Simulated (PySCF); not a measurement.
Input for PySCF:
```python
from pyscf import gto, scf, dft, solvent

mol = gto.M(
    atom='''
C    -0.00102295    0.00710830    0.48100116
H    -0.00334391    0.02323614    1.57233262
Cl    0.00925814    1.67396575   -0.11215631
Cl    1.44662035   -0.84673105   -0.07184825
Cl   -1.45532076   -0.83111035   -0.07825071
''',
    basis='cc-pvdz',
    verbose=4,
)

mf = dft.RKS(mol)
mf.xc = 'b3lyp'
mf = mf.PCM()
mf.with_solvent.method = 'IEF-PCM'
mf.with_solvent.eps = 46.826
mf.with_solvent.lebedev_order = 11
mf.kernel()
```

What does this run give for the HOMO-LUMO gap, total energy, Mulliken (on the basis functions themselves) charges in atom order, nuclear repulsion energy, dipole moment?


```json
{
 "HOMO-LUMO gap": "7.66 eV",
 "total_energy": "-1419.349637 Ha",
 "Mulliken (on the basis functions themselves) charges in atom order": "C1 -0.11, H2 0.17, Cl3 -0.02, Cl4 -0.02, Cl5 -0.02",
 "nuclear_repulsion_energy": "263.9711 Eh",
 "dipole_moment": "1.51 D"
}
```
